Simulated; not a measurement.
`O[CH2][ZnH]` + CH₃SH → `C[S][ZnH]` + CH₃OH at 298.15 K and 1 bar (ligand exchange at a Zn–C bond).

Gas-phase electronic energies from the program, PBE0-D4/def2-TZVP geometries. CCSD(T)/CBS adds triple-zeta CCSD(T) − MP2 to the extrapolated MP2 energy (def2 sets, frozen cores). This one scheme is used for every species. Scalar relativity is left out up to krypton. One conformer a species, not always the lowest.

```tsv
species	CCSD(T)/CBS energy (Eh)	H − E (kJ/mol)	S (J/(mol·K))
`O[CH2][ZnH]`	-1893.96502	138.6	295.4
CH₃SH	-438.22835	133.0	253.2
`C[S][ZnH]`	-2216.62619	134.7	313.9
CH₃OH	-115.61712	146.3	238.2
```

H − E and S are ideal-gas, rigid-rotor, harmonic terms from PBE0-D4/def2-TZVP, for one conformer and one mirror image of each species. 1 Eh = 2625.50 kJ/mol, R = 8.31446 J/(mol·K).

Problem. By hand: ΔE, ΔH, ΔS and ΔG.

Solution. ΔE = (-2216.62619) + (-115.61712) − (-1893.96502) − (-438.22835) = -0.04994 Eh = -131.1 kJ/mol. Δ(H − E) = 134.7 + 146.3 − 138.6 − 133.0 = 9.4, so ΔH = -121.7 kJ/mol. ΔS = 313.9 + 238.2 − 295.4 − 253.2 = 3.5 J/(mol·K). ΔG = -121.7 − 298.15 × (3.5)/1000 = -122.7 kJ/mol.

Problem. By hand: the equilibrium constant, and the temperature at which ΔG would vanish if ΔH and ΔS stayed fixed.

Solution. log₁₀ K = −ΔG/(RT ln 10) = 21.5. ΔH and −TΔS have one sign here, so there is no such temperature. One of them is within its doubt of zero, so this could turn.

The number of gas molecules stays the same, so ΔS is small and ΔH decides. A doubt of 5 kJ/mol in ΔE shifts log₁₀ K by 0.9 here. Other conformers and mirror images would add mixing entropy, several J/(mol·K) or more a flexible species. These are equilibria of isolated gas molecules and say nothing of rates. Largest T1 diagnostic: 0.014 (customary marks: 0.02 for closed shells, 0.045 for open ones).

Wall-clock times of runs on species here (6 to 7 atoms): PBE0-D4/def2-TZVP relaxation (4 runs), 2.7 to 22 s each; PBE0-D4/def2-TZVP vibrational analysis (4 runs), 7.5 to 85 s each. They ran on 2 to 4 threads of various Arm Neoverse and Intel Xeon processors (where recorded). Some hosts were shared with other jobs. The program was a development build.
